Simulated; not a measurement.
# A relaxation, step by step

C2H9AlOS, singlet, PBE0-D4/def2-TZVP. Settings:

```yaml
hamiltonian: {xc: pbe0, dispersion: d4}
relax: {f_tol: 0.005, max_steps: 200}
```

Start, a step off a saddle point along its unstable mode:

Al1  (-0.514, -0.150, -0.045)
C2  (1.166, 1.011, 0.743)
C3  (-0.140, -0.691, -1.873)
O4  (-1.873, 0.765, 0.468)
H5  (0.814, -0.077, 1.136)
S6  (0.085, -1.777, 1.505)
H7  (1.305, 1.387, 1.732)
H8  (2.143, 0.853, 0.245)
H9  (0.677, 1.849, 0.189)
H10  (0.800, -1.248, -1.938)
H11  (-0.103, 0.124, -2.601)
H12  (-0.937, -1.375, -2.187)
H13  (-2.752, 0.535, 0.170)
H14  (-0.674, -1.206, 2.456)
(Å)

```csv
step,energy less the last (meV),largest force component (eV/Å)
1,1110.1,1.104
3,339.8,0.817
5,120.9,0.333
7,98.9,0.111
9,86.9,0.744
11,68.1,0.275
13,51.4,0.320
15,21.8,0.336
17,7.3,0.067
19,4.8,0.050
21,2.1,0.181
23,0.3,0.008
25,0.1,0.012
27,0.0,0.009
29,0.0,0.007
30,0.0,0.002
```

Step 11, positions (Å) and forces (eV/Å):

```tsv
atom	x	y	z	Fx	Fy	Fz
Al1	-0.842	-0.647	0.007	0.028	-0.018	0.068
C2	1.443	1.280	0.721	0.019	-0.015	0.016
C3	-0.134	-0.793	-1.793	-0.024	-0.009	-0.045
O4	-1.900	0.555	0.572	-0.275	0.018	-0.087
H5	1.389	0.267	1.129	-0.003	0.009	0.004
S6	-0.424	-2.217	1.475	0.036	-0.037	0.016
H7	1.850	1.930	1.495	0.021	0.002	0.008
H8	2.095	1.286	-0.151	0.006	0.009	-0.023
H9	0.454	1.656	0.453	-0.026	0.002	-0.008
H10	0.841	-1.289	-1.799	-0.005	0.007	0.018
H11	-0.023	0.183	-2.270	0.003	0.006	0.007
H12	-0.799	-1.392	-2.424	0.002	0.007	0.010
H13	-2.743	0.806	0.196	0.202	0.031	0.028
H14	-1.208	-1.623	2.391	0.015	-0.012	-0.010
```

Last step (30):

```xyz
14
angstrom
Al -0.9198 -0.7443 0.0065
C 1.4549 1.3219 0.7624
C -0.1533 -0.8191 -1.7756
O -2.0948 0.3766 0.5085
H 1.5915 0.3084 1.1441
S -0.4212 -2.2599 1.5000
H 2.0978 1.9963 1.3276
H 1.7257 1.3623 -0.2923
H 0.4181 1.6374 0.8957
H 0.8437 -1.2673 -1.7593
H -0.0718 0.1720 -2.2294
H -0.7730 -1.4321 -2.4378
H -2.4392 1.0681 -0.0537
H -1.2586 -1.7203 2.4031
```

Time: 61 s of wall clock on 8 CPU threads of an Arm Neoverse V2; the host was shared. Peak host memory: 0.69 GiB.
